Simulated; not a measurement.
The numbers below are computed, except where a source is named.
Charge is removed step by step from the 7p down level of neutral oganesson, starting from [Rn] 5f14 6d10 7s2 7p(up 3, down 3). Code: a radial shooting solver on a logarithmic mesh with Libxc functionals. Model: scalar-relativistic Kohn-Sham, LDA (Slater exchange, Perdew-Wang correlation), spin-polarised, spherical densities, point nucleus.

| removed (e) | E - E(0) (eV) | eigenvalue (eV) | E minus straight line (eV) |
|---|---|---|---|
| 0 | 0.000 | -7.288 | 0.000 |
| 0.125 | 0.965 | -8.167 | -0.398 |
| 0.25 | 2.041 | -9.060 | -0.685 |
| 0.375 | 3.229 | -9.965 | -0.860 |
| 0.5 | 4.531 | -10.883 | -0.921 |
| 0.625 | 5.948 | -11.811 | -0.867 |
| 0.75 | 7.482 | -12.751 | -0.697 |
| 0.875 | 9.133 | -13.700 | -0.408 |
| 1 | 10.904 | -14.660 | 0.000 |

Removing the whole electron costs 10.904 eV by Delta-SCF, against 7.288 eV from minus the eigenvalue at the starting occupation. Slater's transition state (half an electron removed) gives 10.883 eV. Integrating minus the eigenvalue over the occupation (Janak's theorem) gives 10.913 eV. In this scalar-relativistic scheme the density is built from large components alone, so the theorem holds only approximately. The mean slope of the eigenvalue, de/dn, is 7.37 eV per electron.

Timing: 9 timed runs behind this took 0.39 to 0.41 s of wall time each (median 0.4 s), on one thread (processor not recorded).
